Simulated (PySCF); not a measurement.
## Hs⁹⁰⁺ (hassium, charge +90): UHF calculation

Configuration: [Ar], closed-shell 1S. Calculation: PySCF 2.14, in an even-tempered Gaussian basis (16 s from 37 bohr⁻², ratio 2.5; 10 p from 48 bohr⁻², ratio 2.5; 4 d from 190 bohr⁻², ratio 2.7; 4 f from 280 bohr⁻², ratio 2.7); no relativity, point nucleus.

| Item | Value |
| --- | --- |
| Total energy | -26623.555810 hartree |
| One-electron energy | -28452.0026 hartree |
| Hartree (Coulomb) energy | 2068.9165 hartree |
| Exchange energy | -240.4697 hartree |
| Kinetic energy | 26623.68733 hartree |
| ⟨S²⟩ | 0.0000 |
| ⟨L²⟩ | 0.000 |
| Sum of ⟨r⟩ | 1.466 bohr |
| Sum of ⟨r²⟩ | 0.1788 bohr² |
| Density at the nucleus (Gaussians lack the cusp) | 901000 bohr⁻³ |

```
shell  electrons  mean orbital energy (hartree)  rms radius, mean of both spins (bohr)
   1s          2                    -5494.29380                                 0.0162
   2s          2                    -1237.65425                                 0.0623
   2p          6                    -1214.26817                                 0.0532
   3s          2                     -513.22876                                  0.145
   3p          6                     -503.19106                                  0.136
```

A non-relativistic calculation at this Z misses sizeable relativistic shifts. Spin-orbit coupling, which splits the p, d and f shells strongly at this Z, is absent.

Spin-orbit constants ζ (cm⁻¹) from the X2C one-electron operator on these orbitals (non-relativistic here): bare nucleus, nucleus screened by l(l+1)(2l+1)/3 electrons, and screened by the Breit-Pauli mean field of the electrons.

| shell | bare | screened nucleus | mean field |
| --- | --- | --- | --- |
| 2p | 21200000 | 20810000 | 20610000 |
| 3p | 5268000 | 5171000 | 5124000 |
